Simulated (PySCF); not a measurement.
Species: C5H8F2SSi.
Cartesian coordinates in Å at the GFN2-xTB level; atoms count from 1:
```xyz
17
C5H8F2SSi angstrom
F     -2.2662   -1.8669    1.6876
Si    -2.0949   -0.9548    0.3860
F     -3.2913    0.0946    0.5404
C     -0.4426   -0.0396    0.4710
C     -0.2269    1.0193   -0.6222
C      1.2766    1.2921   -0.5654
C      1.8824   -0.0090   -0.1457
S      3.4585   -0.3701   -0.1976
C      0.8006   -0.9297    0.3259
H     -2.3545   -1.7686   -0.7766
H     -0.3700    0.4707    1.4403
H     -0.4894    0.6127   -1.6005
H     -0.8241    1.9132   -0.4527
H      1.5069    2.0404    0.1997
H      1.6988    1.6510   -1.5041
H      1.0772   -1.4465    1.2448
H      0.6518   -1.6968   -0.4408
```

ESP-fitted charges (e) from the PBE0/pcSseg-1 density (PySCF), one withheld:

```csv
atom,bonded to,charge
F1,Si2,-0.2839
Si2,F1 F3 C4 H10,+0.6980
F3,Si2,-0.3048
C4,Si2 C5 C9 H11,-0.1340
C5,C4 C6 H12 H13,+0.1848
C6,C5 C7 H14 H15,?
C7,C6 S8 C9,+0.1832
S8,C7,-0.2504
C9,C7 C4 H16 H17,-0.2370
H10,Si2,-0.0806
H11,C4,+0.0992
H12,C5,-0.0082
H13,C5,-0.0327
H14,C6,+0.0846
H15,C6,+0.0606
H16,C9,+0.0910
H17,C9,+0.1002
```

**Question.** What is the charge on C6?

**Answer.** The charges add up to the total charge, 0. The others sum to +0.1700, which leaves -0.1700 e for C6 (ring CH2 carbon); the computed value is -0.1702, the difference coming from rounding.

**Question.** Add each hydrogen's charge to the atom that carries it.

**Answer.** Si2 +0.6174, C4 -0.0348, C5 +0.1439, C6 -0.0250, C9 -0.0458. Atoms without hydrogen keep their charges.

**Question.** Across which bond do the charges differ most?

**Answer.** Si2–F3: +0.6980 on Si2 against -0.3048 on F3, a difference of 1.0028 e. The lower charge is on the more electronegative element of the two (Pauling values: F 3.98, Si 1.90).

**Question.** Take the bonds between elements whose Pauling electronegativities differ by more than 0.25. In how many does the more electronegative atom carry the lower charge?

**Answer.** In 9 of 11; it doesn't in C5–H12 and C5–H13.

**Question.** How much positive and how much negative charge does this set hold in all?

**Answer.** +1.5016 e on 8 atoms and -1.5018 e on 9.

The ESP scheme is a least-squares fit of atom-centred charges to the potential on four shells outside the van der Waals surface, with the total charge fixed. Isolated species at its GFN2-xTB geometry (one conformer only).

A run of the PBE0/pcSseg-1 NMR shielding calculation behind this (17 atoms in its input) took 57 s on one thread of Intel Xeon, with a peak memory of 1 GiB. The host was shared with other jobs.
